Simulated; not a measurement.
Consider the redistribution: `C[SiH2][GaH][Br]` + `O[SiH2]O[SiH2]Cl` → `O[SiH2][GaH][Br]` + `C[SiH2]O[SiH2]Cl`.

Gas-phase electronic energies from the program, PBE0-D4/def2-TZVP geometries. CCSD(T)/CBS adds triple-zeta CCSD(T) − MP2 to the extrapolated MP2 energy (def2 sets, frozen cores). Functionals use def2-TZVPP. For Br, Ga outer-core shells are correlated without core-valence functions, which leaves a few kJ/mol of doubt a bond. Scalar relativity is left out up to krypton. One conformer a species, not always the lowest.

`C[SiH2][GaH][Br]`:

Cartesian coordinates in Å:
```
C 1.174 -1.003 0.182
Si -0.658 -0.621 0.129
Ga -1.055 1.708 -0.324
Br 0.887 2.950 -0.574
H 1.666 -0.415 0.960
H 1.344 -2.062 0.388
H 1.646 -0.754 -0.770
H -1.342 -1.423 -0.927
H -1.315 -0.960 1.425
H -2.347 2.579 -0.488
```

`O[SiH2]O[SiH2]Cl`:

Cartesian coordinates in Å:
```
O -0.074 1.816 -0.996
Si -0.140 1.333 0.565
O 0.398 -0.209 0.750
Si 0.427 -1.652 0.018
Cl -0.995 -1.694 -1.477
H -0.674 1.403 -1.620
H 0.771 2.220 1.313
H -1.529 1.381 1.083
H 1.736 -1.889 -0.623
H 0.079 -2.710 0.988
```

`O[SiH2][GaH][Br]`:

Cartesian coordinates in Å:
```
O -1.266 -1.354 0.623
Si -0.748 0.151 0.171
Ga 1.575 -0.013 -0.422
Br 2.435 2.030 -1.079
H -2.182 -1.451 0.890
H -1.524 0.670 -0.993
H -0.912 1.141 1.275
H 2.621 -1.174 -0.463
```

`C[SiH2]O[SiH2]Cl`:

```xyz
12

C    -0.292   -1.848   -0.447
Si   -0.954   -0.133   -0.702
O     0.214    0.990   -0.389
Si    1.014    1.777    0.773
Cl    1.590    0.470    2.254
H     0.024   -1.992    0.588
H    -1.063   -2.589   -0.677
H     0.566   -2.036   -1.098
H    -2.114    0.121    0.196
H    -1.375    0.078   -2.110
H     2.239    2.368    0.197
H     0.152    2.794    1.414
```

| level | ΔE (kJ/mol) | difference from CCSD(T)/CBS |
| --- | --- | --- |
| PBE-D4 | 27.9 | -0.8 |
| revPBE-D4 | 27.7 | -1.0 |
| PBE0-D4 | 28.1 | -0.6 |
| BHLYP-D4 | 26.8 | -1.9 |
| BLYP | 23.2 | -5.5 |
| r2SCAN0 | 28.9 | 0.2 |
| RPA@PBE/def2-TZVPP | 27.6 | -1.1 |
| CCSD(T)/def2-SVP | 31.8 | 3.1 |
| MP2/def2-TZVPP | 29.8 | 1.1 |
| SCS-MP2/def2-QZVPP | 27.3 | -1.4 |
| CCSD(T)/CBS | 28.7 | 0 |

Q: What do rigid-rotor, harmonic-oscillator terms from PBE0-D4/def2-TZVP frequencies (298.15 K, 1 bar) make of the CCSD(T)/CBS value? (Best estimate.)

A: the program gave: ΔZPE = -1.3 kJ/mol, ΔH = +27.7 kJ/mol, ΔS = 0 J/(mol·K), ΔG = +27.7 kJ/mol. Modes under 50 cm⁻¹ make the entropy rough.

Largest T1 diagnostic among the species: 0.011.

In def2-TZVPP, CCSD(T) changes the Hartree–Fock value by +6.0 kJ/mol (the triples alone add +1.2 kJ/mol) and MP2 changes it by +6.7 kJ/mol. At CCSD(T), def2-SVP lies +3.1 kJ/mol from the extrapolated value and def2-TZVPP +0.4 kJ/mol. Leaving LDA and LC-ωPBE aside and taking each functional with its dispersion term where it has one, the values, not all of them listed here, spread over 3.2 kJ/mol, from CAM-B3LYP-D4 to r2SCAN0-D4. LDA lies +4.0 kJ/mol from PBE without D4.

CCSD(T)/CBS has its own doubt, a few kJ/mol and more with outer-core shells, so smaller differences from it don't rank the levels.

Wall-clock times of runs on species here (8 to 12 atoms): revPBE-D4/def2-TZVPP single point (4 runs), 0.85 to 4.3 s each; LC-wPBE/def2-TZVPP single point (3 runs), 1.2 to 5.5 s each; CAM-B3LYP-D4/def2-TZVPP single point (4 runs), 1.8 to 9 s each; r2SCAN0-D4/def2-TZVPP single point (4 runs), 2 to 12 s each; PBE0-D4/def2-TZVP relaxation (4 runs), 48 s to 3.2 min each; CCSD(T)/def2-TZVPP single point (4 runs), 63 s to 6.5 min each. They ran on 4 threads of various AMD EPYC and Arm Neoverse processors (where recorded). Some hosts were shared with other jobs. The program was a development build.
